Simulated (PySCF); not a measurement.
Geometry:
```tsv
atom	x (Å)	y (Å)	z (Å)
In1	-0.096	-0.160	-0.009
N2	-0.078	-0.194	2.515
C3	-1.434	-0.316	3.015
C4	0.636	0.954	3.041
H5	0.442	-1.047	2.718
H6	-1.906	-1.213	2.592
H7	-2.021	0.556	2.685
H8	-1.486	-0.368	4.120
H9	0.680	0.968	4.148
H10	1.661	0.968	2.643
H11	0.136	1.875	2.706
N12	-0.119	-0.169	-2.531
C13	0.506	-1.384	-3.018
C14	0.475	1.043	-3.061
H15	-1.116	-0.186	-2.741
H16	-0.004	-2.260	-2.591
H17	1.553	-1.412	-2.679
H18	0.497	-1.465	-4.122
H19	0.466	1.083	-4.168
H20	-0.058	1.921	-2.669
H21	1.521	1.110	-2.724
H22	1.662	-0.149	-0.046
H23	-0.981	1.357	0.036
H24	-0.963	-1.691	-0.011
```

Geometry: PBE0-D3(BJ)/def2-SVP; GIAO shifts from PySCF, gas phase, scalar relativity only through the core potential, averaged over equivalent atoms.

At PBE0/pcSseg-1 (def2-TZVP on In) (237 basis functions, 56 s wall time on 1 thread of an Arm Neoverse V2, shared host):
```csv
atoms,δ (ppm)
N2/N12,43.5
C3/C4/C13/C14,38.0
H22/H23/H24,4.48
H6/H7/H8/H9/H10/H11/H16/H17/H18/H19/H20/H21,2.26
H5/H15,0.08
```

Referencing at the same level of theory: ¹⁵N (265.67 ppm) against NH3; ¹³C (184.41 ppm) and ¹H (31.27 ppm) vs TMS.

Question: Predict the values at KT2/pcSseg-1 (def2-TZVP on In) on the same geometry.

Answer: 
| atoms | δ at KT2/pcSseg-1 (def2-TZVP on In) | change |
| --- | --- | --- |
| N2/N12 | 50.1 | +6.6 |
| C3/C4/C13/C14 | 39.5 | +1.5 |
| H22/H23/H24 | 4.72 | +0.24 |
| H6/H7/H8/H9/H10/H11/H16/H17/H18/H19/H20/H21 | 2.33 | +0.07 |
| H5/H15 | 0.25 | +0.17 |

Shifts are taken against calculated references (same method and geometry level): NH3 for ¹⁵N (264.30 ppm); ¹³C (183.22 ppm), ¹H (31.18 ppm) against TMS.

The largest change is at N2/N12 (nitrogen bonded to 2 C, In, H). Cost: 237 basis functions, 65 s wall time on 1 thread of an Arm Neoverse V2, shared host.

In is described by an effective core potential, so it has no shielding of its own here; spin–orbit effects on the atoms bonded to it, which can be large, are absent, and the values of these neighbours are rough. Experimental scales use liquid or dissolved standards, which lie at an offset from isolated NH3 (liquid NH3: subtract about 20 ppm).
